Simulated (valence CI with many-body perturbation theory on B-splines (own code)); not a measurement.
# Questions on At LXXI

Calculated by valence CI with perturbative core correlation (CI+MBPT): five valence electrons over a frozen Dirac-Fock core [Ne], radial functions for each j: 9 s, 9 p, 8 d, 6 f, 3 g, 1 h, with the one-electron correlation potential Σ1, the two-electron term Σ2, the three-electron term Σ3, Breit, model QED; selected CI, second order for the rest, scaled by the run's own slope (own B-spline code, finite nucleus).

No measured spectrum was set against this ion. As an estimate, large intervals hold to a few tenths of a per cent, small ones and those within an open d or f shell to about a per cent. Among the levels kept, up to 1200 cm⁻¹ of a level comes from second order outside the variational space, and about a tenth of that is noise between levels of different J, which matters for small intervals.

Levels are named by their leading jj configuration (3d3/2^4 stands for four electrons in 3d with j = 3/2), which in mixed levels can hold well under half, so a name can repeat and another be missing.

Rates and lifetimes use the calculated energies. Strong lines usually hold to 10 to 20 %, long lifetimes can be off by a factor of two.

Question: What is the ground level?

Answer: (3s^2 3p1/2^2 3p3/2) J=3/2, composition 49 % 3s2.3p3 2P° + 27 % 3s2.3p3 2D° + 24 % 3s2.3p3 4S°, g = 1.328.

Question: What are the static dipole polarisabilities of the lowest levels?

Answer: (3s^2 3p1/2^2 3p3/2) J=3/2 0.00132 (tensor 9.1e-05) bohr³, of which the core gives 2.33e-05.

Question: Name the longest-lived excited levels whose lifetime is computed, and their main decay.

Answer: (3s^2 3p1/2 3p3/2 3d5/2) J=9/2 at 1121.1 eV lives 13.2 ns, mostly by E2 to (3s^2 3p1/2^2 3d5/2) J=5/2; (3s^2 3p1/2 3p3/2^2) J=5/2 at 694.0 eV lives 582 ps, mostly by E1 to (3s^2 3p1/2^2 3d3/2) J=3/2; (3s^2 3p1/2 3p3/2^2) J=1/2 at 712.5 eV lives 581 ps, mostly by M1 to (3s^2 3p1/2^2 3p3/2) J=3/2.

Question: Among levels below 1270.3 eV, which E1 lines absorb most strongly from the ground level?

Answer: to (3s^2 3p1/2 3p3/2 3d3/2) J=3/2 at 1.216 nm, f = 0.452; to (3s^2 3p1/2 3p3/2 3d3/2) J=5/2 at 1.237 nm, f = 0.336; to (3s^2 3p1/2 3p3/2 3d3/2) J=1/2 at 1.219 nm, f = 0.154.

Question: Where does the other parity begin?

Answer: At (3s^2 3p1/2^2 3d3/2) J=3/2, 274.8 eV.

Timing: the calculation behind this took 38 s of wall time on one thread of Arm Neoverse V1. The host was shared, so the time is rough.
